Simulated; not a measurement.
These are the eigenvalues of the occupied orbitals of an atom or ion with whole-number occupations (eV). Calculated with a radial shooting solver on a logarithmic mesh with Libxc functionals: scalar-relativistic Kohn-Sham, BP86, spin-polarised, spherical densities, finite nucleus; Fermi nuclear charge, rms radius of each element as measured or else 0.836 A^(1/3) + 0.57 fm.

orbital  eigenvalue
1s up     -109947.7
1s down   -109947.7
2s up     -20411.82
2s down   -20411.81
2p up     -17099.04
2p down   -17099.03
3s up     -5135.930
3s down   -5135.925
3p up     -4210.336
3p down   -4210.331
3d up     -3376.722
3d down   -3376.716
4s up     -1310.760
4s down   -1310.752
4p up     -1007.930
4p down   -1007.921
4d up     -692.8466
4d down   -692.8369
4f up     -355.5845
4f down   -355.5743
5s up     -308.8843
5s down   -308.8634
5p up     -216.5163
5p down   -216.4951
5d up     -116.7547
5d down   -116.7236
6s up      -71.2372
6s down    -71.1519
6p up      -48.0714
6p down    -47.9595
7p up      -18.1544

Which element is it, and in what charge state? The configuration may be excited. Open shells, if any, are filled with parallel spins first.

Answer. Z = 90, thorium, charge +3: Th3+ in [Rn] 7p1. The list shows which subshells hold electrons but not how many an open one holds; the 1s level, -4040.5 hartree, gives Z - s = 89.9 by -(Z - s)^2/2, which with screening and relativity narrows Z to a few neighbours, and the depths of the outer levels then fix element, charge and occupations together.

Run time: the calculation behind this needed 0.27 s on one thread (processor not recorded).
